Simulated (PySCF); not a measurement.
# Diatomics of In with the sixth-period p block

CCSD(T) with double-zeta basis sets in PySCF, for the lowest determinant that a PBE0 search found; no spin–orbit coupling. De refers to high-spin ground-configuration atoms.

```json
{"M": "Tl", "basis": "def2-SVP", "reference, frozen orbitals": "UHF, 8", "state (unpaired electrons)": "triplet (σ ↑, π ↑)", "Re (Å)": "3.101", "ωe (cm⁻¹)": "101", "De (eV)": "1.02"}
{"M": "Pb", "basis": "def2-SVP", "reference, frozen orbitals": "UHF, 8", "state (unpaired electrons)": "quartet (σ ↑, π ↑↑)", "Re (Å)": "2.932", "ωe (cm⁻¹)": "129", "De (eV)": "1.70"}
{"M": "Bi", "basis": "def2-SVP", "reference, frozen orbitals": "UHF, 8", "state (unpaired electrons)": "triplet (π ↑↑)", "Re (Å)": "3.060", "ωe (cm⁻¹)": "122", "De (eV)": "1.18"}
{"M": "At", "basis": "def2-SVP", "reference, frozen orbitals": "RHF, 8", "state (unpaired electrons)": "singlet (closed shell)", "Re (Å)": "2.887", "ωe (cm⁻¹)": "155", "De (eV)": "3.15"}
```

Q: By what factor does the bond length vary along the series?

A: At CCSD(T) it runs from 2.887 Å (InAt) to 3.101 Å (TlIn), a factor of 1.07.

The state changes along the series, so neighbouring rows are not always alike in their bonding.

Correlated steps freeze 8 core orbitals. Correlated levels converge slowly with the basis: in double zeta they bind strong bonds too weakly, by up to about 1 eV, and carry superposition errors of some tenths. These are scalar-relativistic numbers at best; spin–orbit coupling would shift them, the dissociation energy most. Where the molecule has an RHF reference, its open-shell atoms are computed with UHF. States were picked by a PBE0 search and need not be the measured ground states.
